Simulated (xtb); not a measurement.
Here is a job for xtb.
```
$ xtb mol.xyz --gfn 2 --opt vtight --json

# file mol.xyz
5

Br     1.90754880    -0.39773316    -0.15616927
C     -0.09664736    -0.02335129     0.08633905
Br    -0.29999184     1.91082032    -0.42788350
Br    -0.57793634    -0.38508806     1.81408240
Br    -1.01765325    -1.07698485    -1.22140848
```

Q: Predict the dipole moment from GFN2-xTB (xtb 6.7.1).

A: 0.00 D

Q: What total energy at the end of the optimisation does GFN2-xTB give?

A: -18.429102 Ha

Q: Estimate the HOMO-LUMO gap that GFN2-xTB returns for this input.

A: 3.30 eV
